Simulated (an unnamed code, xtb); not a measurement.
# C3H3ClN2S: 5 structures ranked

5 gas-phase structures of C3H3ClN2S, from a drawn sample of its isomers (lower ones may exist). Each was relaxed with GFN2-xTB:

A. `Nc1sncc1Cl`, a singlet
B. `Cc1nc(Cl)ns1`, a singlet
C. `Cc1nsc(Cl)n1`, a singlet
D. `Cc1snnc1Cl`, a singlet
E. `Sc1cn[nH]c1Cl`, a singlet

Q: Make a reasoned guess at their ranking by r2SCAN-D4/def2-SVP//GFN2-xTB single-point energy.

A: Calculated order at r2SCAN-D4/def2-SVP//GFN2-xTB: B (0.000), C (0.038), A (0.248), E (0.574), D (0.999) eV. Less than 1 kcal/mol parts B and C, so the order within that pair means little.

Energies above the lowest of each column, in eV; the last columns are at r2SCAN-D4/def2-SVP geometries and were run for some of them only (a dash: not run or not comparable):

| structure | GFN2-xTB | HF/STO-3G | r2SCAN-D4/def2-SVP//GFN2-xTB | r2SCAN-D4/def2-SVP | CCSD(T)/def2-SVP + ΔMP2/def2-TZVPP |
| --- | --- | --- | --- | --- | --- |
| B | 0.000 | 0.000 | 0.000 | 0.000 | 0.000 |
| C | 0.092 | 0.055 | 0.038 | 0.005 | 0.004 |
| A | 0.591 | 0.603 | 0.248 | 0.261 | 0.314 |
| E | 0.767 | 0.758 | 0.574 | 0.603 | – |
| D | 0.896 | 0.723 | 0.999 | – | – |

Every level run on B puts it lowest or level with the lowest. Flexible structures stand in one conformer each, not always the lowest. Frequencies (GFN2-xTB) were run for A, B, C alone. ΔMP2 is the change of the MP2 energy from the smaller to the larger basis.

Over these structures GFN2-xTB departs from r2SCAN-D4/def2-SVP//GFN2-xTB by 0.137 eV on average once a common shift is removed. The r2SCAN-D4/def2-SVP//GFN2-xTB energy: about 2.8 s on a shared host (unnamed code, xtb 6.7.1).

Hardware used for the timed runs behind this: 2 threads of Arm Neoverse V1. The machines were shared with other jobs. The unnamed code was a development build.
